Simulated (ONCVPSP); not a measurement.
PBE ONCV dataset for plutonium (Pu), fully relativistic all-electron reference.

* Element: Pu
* Generator: ONCVPSP 4.0.1
* Type: optimised norm-conserving Vanderbilt (ONCV)
* Functional: PBE
* Relativity: fully relativistic
* Frozen core: [Xe] 4f14 5d10
* Valence charge: 16
* Reference configuration: 5f6 6s2 6p6 7s2
* Partial waves: 6s+7s: rc 2.30 bohr, ncon 3, nbas 7, qcut 4.2 1/bohr, 2 projectors; 6p: rc 2.40 bohr, ncon 4, nbas 7, qcut 5.3 1/bohr, 2 projectors, debl 0.7 Ha; d scattering state at 0.37 Ha: rc 2.30 bohr, ncon 4, nbas 8, qcut 4.5 1/bohr, 2 projectors, debl 1.3 Ha; 5f: rc 1.55 bohr, ncon 5, nbas 9, qcut 11.6 1/bohr, local
* Local potential: the f channel
* Core correction: Teter function fitted to the true core (icmod 2), fcfact 0.5

Open shells are filled in proportion to 2j + 1.

All-electron outer shells of the reference configuration (PBE, scalar-relativistic, ld1.x):

```json
{"shell": "6s", "level (eV)": "-49.01", "outermost node (bohr)": "0.75", "outermost maximum (bohr)": "1.29"}
{"shell": "6p", "level (eV)": "-22.38", "outermost node (bohr)": "0.85", "outermost maximum (bohr)": "1.56"}
{"shell": "7s", "level (eV)": "-3.85", "outermost node (bohr)": "1.69", "outermost maximum (bohr)": "3.47"}
{"shell": "5f", "level (eV)": "-1.97", "outermost node (bohr)": "0.42", "outermost maximum (bohr)": "0.99"}
```

(1) Is a potential produced?

Results:

(1) No. ONCVPSP 4.0.1 stopped with "oncvpsp_r: lschvkbb convergence ERROR, n= 4 l= 3": the bound-state solver with the separable projectors failed.

Run time: the ONCVPSP run behind this lasted 3.1 s of wall time on one thread (processor not recorded).
